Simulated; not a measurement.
Reactions of CH8AlNSi2, SMILES `C=[N][Al]([SiH3])[SiH3]`.

Isolated molecules relaxed with PBE0-D4/def2-TZVP; ΔE leaves out vibrations. CCSD(T)/CBS is the MP2 limit (def2-TZVPP, def2-QZVPP) plus CCSD(T) − MP2 in def2-TZVPP, frozen cores. This one scheme is used for every species, atoms too. Functionals use def2-TZVPP. No spin–orbit coupling; open shells (•) take unrestricted orbitals. Spin–orbit coupling would lower the free atoms: a little for Al, C, Si. For Ge outer-core shells are correlated without core-valence functions, so the limit isn't a true one: a few kJ/mol of doubt a bond, and 10 to 20 or more in all where bonds break to atoms. Scalar relativity is left out up to krypton. Each species was taken in one conformer, which may not be the lowest.

```json
{"reaction": "`C=[N][Al]([SiH3])[SiH3]` + `[OH][GeH]([F])[F]` → `[F][GeH]([F])[O][SiH3]` + `C=[N][AlH][SiH3]`", "CCSD(T)/CBS(def2) (kJ/mol)": "-86"}
{"reaction": "`C=[N][Al]([SiH3])[SiH3]` → Al• + C• + 8 H• + N• + 2 Si•", "CCSD(T)/CBS(def2) (kJ/mol)": "4123"}
{"reaction": "`C=[N][Al]([SiH3])[SiH3]` + `CF` → `F[CH2][Al]([SiH3])[SiH3]` + `C=N`", "CCSD(T)/CBS(def2) (kJ/mol)": "109"}
{"reaction": "`C=[N][Al]([SiH3])[SiH3]` → `C=[N][AlH][SiH3]` + `[SiH2]`", "CCSD(T)/CBS(def2) (kJ/mol)": "?"}
```

Task: Fill in the missing values. (An estimate is asked.)

Result: The calculation gave: `C=[N][Al]([SiH3])[SiH3]` → `C=[N][AlH][SiH3]` + `[SiH2]`: +248.1 kJ/mol.

Largest T1 diagnostic: 0.018, for Al•.

Wall-clock times of runs on species here (3 to 13 atoms): CCSD(T)/def2-TZVPP single point (7 runs), 0.35 s to 3.7 min each on 2 to 4 threads, plus one NVIDIA H100 GPU for one of the runs; PBE0-D4/def2-TZVP relaxation (8 runs), 1.3 s to 7.6 min each on 2 to 4 threads. They ran on various AMD EPYC, Arm Neoverse and Intel Xeon processors (where recorded). Some hosts and some GPUs were shared, so the times are rough. The program was a development build.
